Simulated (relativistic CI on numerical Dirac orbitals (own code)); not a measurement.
Energy levels of Cm²³⁺

Calculated at this level of theory: Dirac-Coulomb-Breit CI, KLI orbitals optimised for each configuration, QED by a radiative potential, unscaled Slater integrals (own radial code, finite nucleus).

CI space (outside the closed core [Kr] 4d10 4f14): 5s2 5p6 5d5, 5s2 5p6 5d4 5f, 5s2 5p5 5d6, 5s2 5p6 5d4 6p, 5s2 5p6 5d3 5f 6s, 5s2 5p6 5d3 6s 6p, 5s2 5p6 5d3 6s2, 5s2 5p6 5d2 5f 6s2, 5s2 5p6 5d2 6s2 6p, 5p6 5d7, 5p5 5d8. Double excitations out of closed p, d and f shells are left out; levels of such configurations are missing from the list, as are those of other unlisted configurations, and high levels can miss mixing partners.

The lowest level is 5s2 5p6 5d5 4P_5/2, with 27 % of that term; Hund's rules for 5s2 5p6 5d5 give 6S with J = 5/2, of which the calculation keeps J, while another term leads.

```
No.  Configuration  Term     J  E (cm⁻¹)    %  Next component (%)
  1    5s2 5p6 5d5    4P   5/2         0   27               23 2D
  2    5s2 5p6 5d5    6S   5/2     82115   38               23 2F
  3    5s2 5p6 5d5    4G   7/2    108287   34               23 2F
  4    5s2 5p6 5d5    4D   3/2    110814   40               30 4P
  5    5s2 5p6 5d5    2H  11/2    113552   42               35 4G
  6    5s2 5p6 5d5    4G   9/2    122430   32               28 2G
  7    5s2 5p6 5d5    4D   5/2    128606   31               28 2D
  8    5s2 5p6 5d5    4P   1/2    133680   46               27 2S
  9    5s2 5p6 5d5    2F   7/2    138963   39               32 2G
 10    5s2 5p6 5d5    2D   3/2    168826   59               22 4F
 11    5s2 5p6 5d5    6S   5/2    189359   30               29 2D
 12    5s2 5p6 5d5    4D   7/2    206854   52               40 4G
 13    5s2 5p6 5d5    2I  11/2    210117   51               48 4G
 14    5s2 5p6 5d5    4G   9/2    213772   59               37 2G
 15    5s2 5p6 5d5    4D   1/2    219578   77               15 2S
 16    5s2 5p6 5d5    2I  13/2    222902  100                    
 17    5s2 5p6 5d5    4P   3/2    223448   53               34 4F
 18    5s2 5p6 5d5    2F   5/2    226945   41               30 4D
 19    5s2 5p6 5d5    2H   9/2    239011   52               47 4F
 20    5s2 5p6 5d5    2G   7/2    244446   61               35 2F
 21    5s2 5p6 5d5    4F   5/2    245660   63               25 2D
 22    5s2 5p6 5d5    2D   3/2    250347   87               10 4D
 23    5s2 5p6 5d5    4P   1/2    260025   40               36 2P
 24    5s2 5p6 5d5    2G   7/2    260996   46               35 2F
 25    5s2 5p6 5d5    2G   9/2    278268   77               12 2H
 26    5s2 5p6 5d5    2P   3/2    308389   74               24 2D
 27    5s2 5p6 5d5    2D   5/2    310262   42               19 4P
 28    5s2 5p6 5d5    2D   5/2    318531   36               31 2F
 29    5s2 5p6 5d5    2F   7/2    333583   29               29 4F
 30    5s2 5p6 5d5    2H  11/2    339183   57               27 2I
 31    5s2 5p6 5d5    2D   3/2    339247   31               29 4D
 32    5s2 5p6 5d5    2G   9/2    353258   58               17 4F
 33    5s2 5p6 5d5    2D   5/2    362843   64               22 2F
 34    5s2 5p6 5d5    2G   7/2    368422   56               34 2F
 35    5s2 5p6 5d5    2P   1/2    385416   55               34 2S
 36    5s2 5p6 5d5    2D   3/2    416437   75               18 2P
 37    5s2 5p6 5d5    2D   5/2    459480   42               23 2F
 38    5p5 5d6(5D)   6F°  11/2    975156   44              38 4G°
 39    5p5 5d6(3P)   4P°   5/2    991458   29              29 2D°
 40    5p5 5d6(3P)   4D°   7/2    993014   38              17 2F°
 41    5p5 5d6(3F)   4F°   9/2   1000214   41              25 6D°
 42    5p5 5d6(1D)   2P°   1/2   1019504   38              22 2S°
 43    5p5 5d6(3F)   2D°   5/2   1033741   11              11 4P°
 44    5p5 5d6(3P)   4D°   7/2   1043340   33              20 2F°
 45    5p5 5d6(3P)   4P°   3/2   1049320   18              17 2P°
 46    5p5 5d6(3P)   2P°   3/2   1058258   32              20 4P°
 47    5p5 5d6(5D)   6F°   9/2   1070785   51              17 4F°
 48    5p5 5d6(5D)   6F°  11/2   1076813   38              20 2H°
 49     5d4(3P) 5f   4G°   5/2   1077350   26              13 6H°
 50    5p5 5d6(5D)   6D°   7/2   1082948   21              20 4F°
 51    5p5 5d6(3G)   4H°  13/2   1086533   69              19 4I°
 52    5p5 5d6(5D)   4P°   5/2   1088299   22              16 4F°
 53    5p5 5d6(3F)   2D°   3/2   1090929   26              24 4F°
 54    5p5 5d6(3H)   4H°   9/2   1096395   21              17 6D°
 55    5p5 5d6(3G)   2F°   7/2   1099281   34              18 4G°
 56    5p5 5d6(5D)   4P°   1/2   1107450   31              22 4D°
 57    5p5 5d6(1G)   2F°   5/2   1108214   19              18 4G°
 58    5p5 5d6(3F)   4D°   3/2   1111392   23              21 2D°
 59    5p5 5d6(3H)   4I°  15/2   1112060   73              25 2K°
 60     5d4(3P) 5f   4G°   7/2   1113336   21              16 4F°
 61    5p5 5d6(3H)   4H°  11/2   1114676   28              28 4G°
 62    5p5 5d6(3H)   2G°   9/2   1115633   27              20 4F°
 63    5p5 5d6(3G)   4H°  13/2   1120384   43              38 2I°
 64    5p5 5d6(3G)   4F°   5/2   1124791   24              12 4D°
 65    5p5 5d6(3D)   4D°   7/2   1126675   32              18 4F°
 66    5p5 5d6(3F)   4D°   3/2   1127844   20              17 4P°
 67    5s2 5p5 5d6   2F°   7/2   1132763   16              14 4G°
 68    5p5 5d6(1F)   2G°   9/2   1134589   29              25 4G°
 69    5p5 5d6(3P)   4D°   5/2   1135987   32              14 4P°
 70    5p5 5d6(3D)   4P°   1/2   1137702   43              15 2P°
```

Energies count from the lowest computed level; ° marks odd parity. Percentages are summed over parent terms; the parents shown are those of the largest component, closed shells are left out there.

The mean weight of the leading LS term, summed over parents, in these 70 levels is 42 %, and that of the leading jj configuration (from the same eigenvectors) 87 %, so jj coupling describes them better and the LS labels are nominal.

At this charge energies of transitions that change n are usually good to better than 1 %, and those within a shell (Δn = 0) to a few per cent. Terms inside the open d or f shell come out 10 to 20 % too wide with unscaled integrals.

LS names give the leading component of a level, which can be under half, so a name can repeat, a term be missing and a line seem to break the LS rules.

The calculation behind this took 1.5 s on one thread of Arm Neoverse V1. The host was shared with other jobs.
